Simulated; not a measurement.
Results of a calculation; reference values are marked as such.
Bh+, configuration [Hg] 5f14 6p5.75 6d4 7s2 7p0.25 (fractional occupations, a model configuration).

Level of theory: scalar-relativistic Kohn-Sham, PW91, spin-unpolarised, spherical densities, finite nucleus; Fermi nuclear charge, rms radius 5.97 fm (estimated from 0.836 A^(1/3) + 0.57 fm) (a radial shooting solver on a logarithmic mesh with Libxc functionals).

Energy parts (eV):
| part | energy |
|---|---|
| total | -1128780.33 |
| kinetic | 1439625.67 |
| electron-nucleus | -2958411.92 |
| Hartree | 407083.25 |
| exchange-correlation | -17077.33 |

Orbitals (lengths in bohr, moments of r in powers of bohr):
orbital  occ.  eigenvalue (eV)      <r^2>
1s          2        -169886.3  0.0001649
2s          2        -33830.58   0.002412
2p          6        -26224.82   0.002397
3s          2        -8951.841    0.01559
3p          6        -6907.251    0.01808
3d         10        -5540.302    0.01533
4s          2        -2491.860    0.06995
4p          6        -1828.765    0.08630
4d         10        -1307.959    0.09306
4f         14        -805.9163    0.08546
5s          2        -619.3131     0.2756
5p          6        -401.9319     0.3640
5d         10        -217.0045     0.4773
6s          2        -108.7501      1.230
6p       5.75         -54.6588      1.960
5f         14         -47.5329     0.8087
7s          2         -15.6442      7.923
6d          4         -14.0115      4.706
7p       0.25          -7.4607      16.75

The highest occupied level is 7p at -7.461 eV. The electron density at the nucleus is 2.567e+07 e/bohr^3 (large components only).

Run time: the run behind this needed 0.28 s (wall time) on one thread (processor not recorded).
